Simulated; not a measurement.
A set of 12 reactions (substitution), with CCSD(T)/CBS values in kJ/mol:

```
                                                                                  reaction     ΔE
                                                     `FB(F)C1CC1` + NH₃ → `NC1CC1` + `FBF`   91.5
                                                  `CC(=O)/C=C\O` + HI → `O/C=C\I` + `CC=O`   73.1
                      `C[SiH2]P` + `[OH][Al]([SH])[SH]` → `C[O][Al]([SH])[SH]` + `[SiH3]P`  101.6
                                    `FC([SiH3])Br` + `O[SiH3]` → `FC([SiH3])O[SiH3]` + HBr    9.7
`CC(C)(C)[N]=[Nb]([CH3])([F])[Cl]` + `O=CO` → `CC(C)(C)OC=O` + `[CH3][Nb](=[NH])([F])[Cl]`   42.3
                                                `N/C=C/[SiH3]` + CH₃OH → `CO/C=C/N` + SiH₄   81.9
                  `C[C](C)(C)[Ga]([F])[Cl]` + `CC(C)N` → `CC(C)NC(C)(C)C` + `[F][GaH][Cl]`   55.8
                               `CB([SiH3])CF` + `N[SiH](O)F` → `N[SiH](F)OCF` + `CB[SiH3]`   62.0
                                              `ClC(Cl)(Br)Br` + H–F → `FC(Cl)(Br)Br` + HCl   -2.5
                                                       `C=CC=S` + `CBO` → `C=COBC` + `C=S`   86.6
                                                            `N=CCS` + H₂S → `N=CS` + CH₃SH    3.0
                                `O=C[SiH](F)[SiH3]` + `N#CO` → `N#COC=O` + `F[SiH2][SiH3]`  -15.4
```

Calculated with an electronic-structure code (gas phase, PBE0-D4/def2-TZVP geometries, no zero-point term in ΔE). CCSD(T)/CBS adds triple-zeta CCSD(T) − MP2 to the extrapolated MP2 energy (def2 sets, frozen cores). This one scheme is used for every species. Double bonds are as drawn, so ΔE can hold a change between cis and trans. Functionals use def2-TZVPP. B3LYP here is the variant with VWN-RPA as its local correlation; programs differ in this. Elements past krypton have def2 core potentials. For Br, Ga, I, Nb outer-core shells are correlated without core-valence functions, which leaves a few kJ/mol of doubt a bond. Scalar relativity is left out up to krypton. One conformer a species, not always the lowest.

Question: Give the mean, mean absolute and largest difference (level minus CCSD(T)/CBS, kJ/mol) for: PBE-D4, PBE0-D4, ωB97X-V, PBE0, B3LYP, MP2/def2-TZVPP, SCS-MP2/def2-TZVPP, CCSD/def2-TZVPP, CCSD(T)/def2-TZVPP, HF/def2-QZVPP, MP2/def2-QZVPP, HF/CBS(def2), MP2/CBS(def2), CCSD/CBS(def2). (An estimate is asked.)

Answer: The calculation gave: 
```
             level   mean  mean absolute  largest
            PBE-D4   -1.8            5.9     18.3
           PBE0-D4   -1.5            5.0     17.2
           ωB97X-V   -7.1            9.2    -20.5
              PBE0   -2.3            5.8    -18.4
             B3LYP   -5.6            8.4    -25.6
    MP2/def2-TZVPP    2.9            5.0     23.2
SCS-MP2/def2-TZVPP   -1.7            4.5     15.7
   CCSD/def2-TZVPP   -4.0            4.9    -13.4
CCSD(T)/def2-TZVPP   -3.1            4.5     -9.7
     HF/def2-QZVPP  -11.5           12.0    -34.0
    MP2/def2-QZVPP    4.6            5.9     21.9
      HF/CBS(def2)  -11.5           12.1    -33.9
     MP2/CBS(def2)    6.0            7.2     21.3
    CCSD/CBS(def2)   -0.9            1.8     -3.7
```

The largest T1 diagnostic in the set is 0.020, for `[CH3][Nb](=[NH])([F])[Cl]` (customary mark 0.02).

CCSD(T)/CBS is a level of theory with its own doubt, and the functionals carry their triple-zeta basis error, so these figures describe this set and don't rank the functionals.

Wall-clock times of runs on species here (2 to 25 atoms): PBE-D4/def2-TZVPP single point (48 runs), 0.2 to 5.5 s each on 2 to 6 threads, plus one NVIDIA H100 GPU for 4 of the runs; PBE0-D4/def2-TZVPP single point (48 runs), 0.15 to 5.5 s each on 2 to 6 threads, plus one NVIDIA H100 GPU for 4 of the runs; CCSD(T)/def2-QZVPP single point (16 runs), 0.75 s to 8 min each on 2 to 4 threads, plus one NVIDIA H100 GPU for 4 of the runs; MP2/def2-QZVPP single point (31 runs), 4.3 to 34 s each on 2 to 6 threads, plus one NVIDIA H100 GPU for 5 of the runs; CCSD(T)/def2-TZVPP single point (48 runs), 0.25 s to 8.3 min each on 2 to 6 threads, plus one NVIDIA H100 GPU for 6 of the runs; PBE0-D4/def2-TZVP vibrational analysis (37 runs), 1.2 s to 3.8 min each on 2 to 4 threads, plus one NVIDIA H100 GPU for one of the runs. They ran on various AMD EPYC, Arm Neoverse and Intel Xeon processors (where recorded). Some hosts and some GPUs were shared with other jobs. The program was a development build.
